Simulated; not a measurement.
Total energies of Ni(CO)4 (NiC4O4) from the program at PBE-D4/def2-TZVP, gas phase (1 Eh = 27.2114 eV = 2625.5 kJ/mol). The reference geometry is relaxed at PBE-D4/def2-SVP.

```json
{"state": "charge 0 singlet", "geometry": "reference", "energy (Eh)": "-1961.26875"}
{"state": "charge 1 doublet", "geometry": "reference", "energy (Eh)": "-1960.91791"}
{"state": "free Ni atom (triplet)", "geometry": "–", "energy (Eh)": "-1508.03861"}
{"state": "free C atom (triplet)", "geometry": "–", "energy (Eh)": "-37.79597"}
{"state": "free O atom (triplet)", "geometry": "–", "energy (Eh)": "-75.00967"}
```

Q: Work out the vertical ionisation energy to the doublet.

A: E(charge 1 doublet) − E(charge 0 singlet) = -1960.91791 − (-1961.26875) = 0.35084 Eh = 9.55 eV. For comparison, −ε of the highest occupied level is 6.67 eV at this level, 2.88 eV less.

Q: What is the binding energy per atom against free atoms?

A: Atoms: 1 × (-1508.03861) + 4 × (-37.79597) + 4 × (-75.00967) = -1959.26117 Eh. Binding: -1959.26117 − (-1961.26875) = 2.00758 Eh = 54.63 eV, or 6.07 eV for each of 9 atoms (no zero-point energy, no counterpoise term).

At PBE-D4/def2-TZVP the gap within one spin of the charge 1 doublet nearly closes, so an electron or hole may be smeared out by delocalisation error.

Of two timed runs behind this (PBE-D4/def2-TZVP single point; inputs of 9 atoms), the shorter needed 1.2 s of wall time and the longer 6 s, on 4 threads of AMD EPYC 9R45. Launch command: `dft run in.yaml --threads 4 --pin off --events-out ev --progress --plain --max-ram 8704MiB`. The hosts were shared with other jobs. The program was a development build.
